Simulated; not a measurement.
Reactions of H₆OSeSi₂, SMILES `O[SiH]([SiH3])[SeH]`.

Gas-phase electronic energies from the program, PBE0-D4/def2-TZVP geometries. CCSD(T)/CBS adds triple-zeta CCSD(T) − MP2 to the extrapolated MP2 energy (def2 sets, frozen cores). This one scheme is used for every species. For Se outer-core shells are correlated without core-valence functions, which leaves a few kJ/mol of doubt a bond. Scalar relativity is left out up to krypton. Each species was taken in one conformer, which may not be the lowest.

Order these by ΔE at CCSD(T)/CBS, lowest first. (An estimate is asked.)
A. `O[SiH]([SiH3])[SeH]` + `O[SiH3]` → `O[SiH]([SiH3])O[SiH3]` + H₂Se
B. `O[SiH]([SiH3])[SeH]` + `CO[SiH2]F` → `O[SiH](F)[SiH3]` + `CO[SiH2][SeH]`
C. `O[SiH]([SiH3])[SeH]` + `F[SiH](F)S` → `F[SiH](F)S[SiH3]` + `O[SiH2][SeH]`
D. `O[SiH]([SiH3])[SeH]` + `[OH][AlH][SiH3]` → `[SiH3][O][AlH][SiH3]` + `O[SiH2][SeH]`
E. `O[SiH]([SiH3])[SeH]` + PH₃ → `P[SeH]` + `O[SiH2][SiH3]`
F. `O[SiH]([SiH3])[SeH]` + `CB(C)N` → `CB(N)C[SiH3]` + `O[SiH2][SeH]`
G. `O[SiH]([SiH3])[SeH]` + `CNC` → `CNC[SeH]` + `O[SiH2][SiH3]`

D (-1.11 eV), C (-0.65 eV), A (-0.51 eV), F (-0.08 eV), B (+0.15 eV), E (+0.65 eV), G (+1.25 eV).

Largest T1 diagnostic: 0.014, for `[OH][AlH][SiH3]`.

Wall-clock times of runs on species here: PBE0-D4/def2-TZVP vibrational analysis (15 runs), 4.5 s to 5 min each. They ran on 2 to 4 threads of various AMD EPYC, Arm Neoverse and Intel Xeon processors (where recorded), plus one NVIDIA H100 GPU for one of the runs. Some shared hosts and GPUs; development build.
